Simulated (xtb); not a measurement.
The aim was a calculation of CHO2, charge -1, singlet, geometry from GFN2-xTB with GFN2-xTB with ALPB(water) (xtb).

Here is a job for xtb.
```
$ xtb mol.xyz --gfn 2 --chrg -1 --uhf 0 --alpb water --json

# file mol.xyz
4

O    -1.96529948   -0.88392062   -0.00765347
C    -0.13526756    0.54851892    0.00285978
O     2.15094705    0.13110746    0.00372856
H    -0.67357515    2.73139175    0.01424052
```

The log (banner, timings and long lists left out):

```
   ID    Z sym.   atoms
    1    8 O      1, 3
    2    6 C      2
    3    1 H      4

           -------------------------------------------------
          |                Calculation Setup                |
           -------------------------------------------------

molecular fragmentation (1/2 indicates fragments):
1222
# atoms in fragment 1/2:     1     3
 fragment masses (1/2) :       16.00       29.02
CMA distance (Bohr)    :   6.287
constraining FC (au)   :  0.0500

           -------------------------------------------------
          |                 G F N 2 - x T B                 |
           -------------------------------------------------

      * Solvation model:               ALPB
        Solvent                        water
        Parameter file                 internal GFN2-xTB/ALPB
        Dielectric constant                8.0200E+01
        Reference state                gsolv [1 M gas/solution]
        Free energy shift                  1.0808E-03 Eh       6.7819E-01 kcal/mol
        Temperature                        2.9815E+02 K
        Density                            1.0000E+00 kg/L
        Solvent mass                       1.8000E+01 g/mol
        Interaction kernel             P16
        Born radius scaling (c1)           1.4744E+00
        Born radii integrator          GBOBC
        Born offset                        0.0000E+00 a0       0.0000E+00 AA
        H-bond correction              true
        Ion screening                  false
        Surface tension                    1.0000E-05 Eh       1.5569E+01 dyn/cm
        Grid points                               230 per atom

          ...................................................
          :                      SETUP                      :
          :.................................................:
          :  # basis functions                  13          :
          :  # atomic orbitals                  13          :
          :  # shells                            7          :
          :  # electrons                        18          :
          :  max. iterations                   250          :
          :  Hamiltonian                  GFN2-xTB          :
          :  restarted?                      false          :
          :  GBSA solvation                   true          :
          :  PC potential                    false          :
          :  electronic temp.          300.0000000     K    :
[...]
         :: total energy             -10.430403953535 Eh    ::
[...]
        11        0.0001           -0.3743740             -10.1872
        12                         -0.3265924              -8.8870
        13                         -0.3145620              -8.5597
      -------------------------------------------------------------
                  HL-Gap            0.0151511 Eh            0.4123 eV
             Fermi-level           -0.3841269 Eh          -10.4526 eV

     #   Z          covCN         q      C6AA      α(0)
     1   8 O        0.002    -0.692    29.269     7.126
     2   6 C        0.005    -0.117    54.443    12.968
     3   8 O        0.002    -0.692    29.268     7.126
     4   1 H        0.000     0.501     0.822     1.658

 Mol. C6AA /au·bohr⁶  :        358.011688
 Mol. C8AA /au·bohr⁸  :       8201.903548
 Mol. α(0) /au        :         28.877416

Wiberg/Mayer (AO) data.
largest (>0.10) Wiberg bond orders for each atom

 ---------------------------------------------------------------------------
     #   Z sym  total        # sym  WBO       # sym  WBO       # sym  WBO
 ---------------------------------------------------------------------------
     1   8 O    1.491 --     2 C    1.129     3 O    0.224     4 H    0.139
     2   6 C    2.729 --     3 O    1.129     1 O    1.129     4 H    0.471
     3   8 O    1.491 --     2 C    1.129     1 O    0.224     4 H    0.139
     4   1 H    0.748 --     2 C    0.471     1 O    0.139     3 O    0.139
 ---------------------------------------------------------------------------

Topologies differ in total number of bonds
Writing topology from bond orders to xtbtopo.mol

molecular dipole:
                 x           y           z       tot (Debye)
 q only:       -0.851       3.451       0.018
   full:       -0.826       3.350       0.017       8.769
molecular quadrupole (traceless):
                xx          xy          yy          xz          yz          zz
 q only:      -25.805     -12.380      21.347      -0.111       0.077       4.458
  q+dip:      -25.349     -12.379      21.798      -0.109       0.084       3.551
   full:      -25.080     -12.028      20.728      -0.108       0.074       4.352

           -------------------------------------------------
          | TOTAL ENERGY              -10.430403953535 Eh   |
          | GRADIENT NORM               0.111295237984 Eh/α |
          | HOMO-LUMO GAP               0.412281725252 eV   |
           -------------------------------------------------

normal termination of xtb
```

Problem. Why isn't this the intended calculation, and what should change?

Solution. Coordinates in bohr were typed where the program reads ångström. The run ends without an error, but with the wrong result: -10.43040 Eh against -11.10772 Eh for the correct input (425.0 kcal/mol). Signs: gap 0.41 eV in place of 5.37 eV; gradient norm 0.111 Eh/bohr in place of 0.009 Eh/bohr. Mend: convert the coordinates to ångström or declare the unit.
```diff
-O    -1.96529948   -0.88392062   -0.00765347
-C    -0.13526756    0.54851892    0.00285978
-O     2.15094705    0.13110746    0.00372856
-H    -0.67357515    2.73139175    0.01424052
+O     -1.03999170    -0.46775065    -0.00405004
+C     -0.07158051     0.29026371     0.00151333
+O      1.13823216     0.06937908     0.00197307
+H     -0.35644062     1.44539027     0.00753576
```
